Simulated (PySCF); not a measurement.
## Electron correlation in Cf⁶⁷⁺ (californium, charge +67)

Starting occupation: [Ar] 3d10 4s2 4p1, 4p3/2 with m_j = +3/2. Computed with PySCF 2.14 in an uncontracted even-tempered set (15 s from 13 bohr⁻², ratio 2.8; 14 p from 17 bohr⁻², ratio 2.8; 8 d from 30 bohr⁻², ratio 2.8; 4 f from 68 bohr⁻², ratio 3), with X2C-1e with screened-nucleus spin-orbit coupling, Gaussian nucleus. Frozen: [Ne]; 21 electrons correlated; the 70 highest virtual spinors left out.

MP2 pair energies summed by pair of shells (mhartree):

| pair | energy | share (%) |
| --- | --- | --- |
| 3d3/2-3d5/2 | -188.86 | 20.6 |
| 3d5/2-3d5/2 | -133.39 | 14.5 |
| 3d5/2-3p3/2 | -64.56 | 7.0 |
| 3d3/2-3d3/2 | -58.22 | 6.3 |
| 3d5/2-4s1/2 | -51.96 | 5.7 |
| 4s1/2-4s1/2 | -49.93 | 5.4 |
| 3d3/2-3p3/2 | -44.60 | 4.9 |
| 4p3/2-4s1/2 | -35.86 | 3.9 |
| 3d3/2-4s1/2 | -33.61 | 3.7 |
| 3d5/2-3p1/2 | -32.78 | 3.6 |
| 3p1/2-3p3/2 | -27.49 | 3.0 |
| 3p3/2-3p3/2 | -25.14 | 2.7 |
| 3d5/2-3s1/2 | -24.18 | 2.6 |
| 3d3/2-3p1/2 | -21.78 | 2.4 |
| 3p3/2-4s1/2 | -20.44 | 2.2 |
| 3d5/2-4p3/2 | -18.95 | 2.1 |
| 3d3/2-3s1/2 | -16.88 | 1.8 |
| 3p3/2-3s1/2 | -12.99 | 1.4 |
| 3d3/2-4p3/2 | -12.20 | 1.3 |
| 3p1/2-3s1/2 | -8.04 | 0.9 |
| 3p1/2-4s1/2 | -7.55 | 0.8 |
| 3p3/2-4p3/2 | -7.46 | 0.8 |
| 3p1/2-3p1/2 | -7.03 | 0.8 |
| 3s1/2-3s1/2 | -4.05 | 0.4 |
| 3s1/2-4s1/2 | -3.93 | 0.4 |
| 3p1/2-4p3/2 | -3.36 | 0.4 |
| 3s1/2-4p3/2 | -1.69 | 0.2 |

Total MP2 correlation energy: -916.93 mhartree.

At this charge the one-electron X2C treatment keeps the bare 1/r₁₂, with no two-electron picture change or Breit term. The effect here is smaller than on the frozen 1s shell.
